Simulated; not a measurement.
Reactions of C₂H₆BFS, SMILES `CB(S)CF`.

Isolated molecules relaxed with PBE0-D4/def2-TZVP; ΔE leaves out vibrations. CCSD(T)/CBS adds triple-zeta CCSD(T) − MP2 to the extrapolated MP2 energy (def2 sets, frozen cores). This one scheme is used for every species. Functionals use def2-TZVPP. def2 core potentials past Kr. For Sn outer-core shells are correlated without core-valence functions, which leaves a few kJ/mol of doubt a bond. One conformer a species, not always the lowest. Close contacts that the SMILES don't draw, and that count in the energies: Cl···B 2.18 Å in `[AlH2][BH]CCl`; Al···F 2.14 Å in `FC[BH][AlH2]`.

```tsv
reaction	CCSD(T)/CBS(def2) (kJ/mol)
`CB(S)CF` + `F[SiH](S)S` → `CBCF` + `F[Si](S)(S)S`	28
`CB(S)CF` + `[AlH2][BH]CCl` → `CB(S)CCl` + `FC[BH][AlH2]`	?
`CB(S)CF` + `[OH][SnH2][Cl]` → `CB(O)S` + `F[CH2][SnH2][Cl]`	-60
`CB(S)CF` + `CC(F)F` → `CC(F)(F)CF` + `CBS`	15
`CB(S)CF` + `OCCO` → `CBS` + `OCC(O)CF`	?
`CB(S)CF` + `N=C=O` → `O=C=NCF` + `CBS`	49
```

Q: Fill in the missing values. (Best estimate.)

A: The calculation gave: `CB(S)CF` + `[AlH2][BH]CCl` → `CB(S)CCl` + `FC[BH][AlH2]`: -22.4 kJ/mol; `CB(S)CF` + `OCCO` → `CBS` + `OCC(O)CF`: +14.1 kJ/mol.

Largest T1 diagnostic: 0.018, for `N=C=O`.

Wall-clock times of runs on species here: PBE0-D4/def2-TZVP vibrational analysis (12 runs), 16 s to 2.7 min each. They ran on 2 to 4 threads of various AMD EPYC, Arm Neoverse and Intel Xeon processors (where recorded). Some shared hosts; development build.
